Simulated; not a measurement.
The berkelium ion Bk4+, configuration [Rn] 5f7. All-electron calculation, scalar-relativistic Kohn-Sham, BLYP, spin-polarised, spherical densities, finite nucleus; open shells are filled with parallel spins first (spin-orbit coupling, left out, can overturn this in heavy ions); Fermi nuclear charge, rms radius 5.82 fm (estimated from 0.836 A^(1/3) + 0.57 fm). Program: a radial shooting solver on a logarithmic mesh with Libxc functionals.

X-ray form factor f0, the Fourier transform of the density (f0(0) = 93):

sin(theta)/lambda (1/angstrom)  f0 (electrons)
0.05                                    92.167
0.1                                     89.803
0.15                                    86.260
0.2                                     82.002
0.25                                    77.470
0.3                                     73.006
0.4                                     64.984
0.5                                     58.400
0.6                                     52.965
0.8                                     44.355
1                                       37.814
1.25                                    31.544
1.5                                     26.533
2                                       19.195

Cost: the calculation behind this took 0.36 s on one thread (processor not recorded).
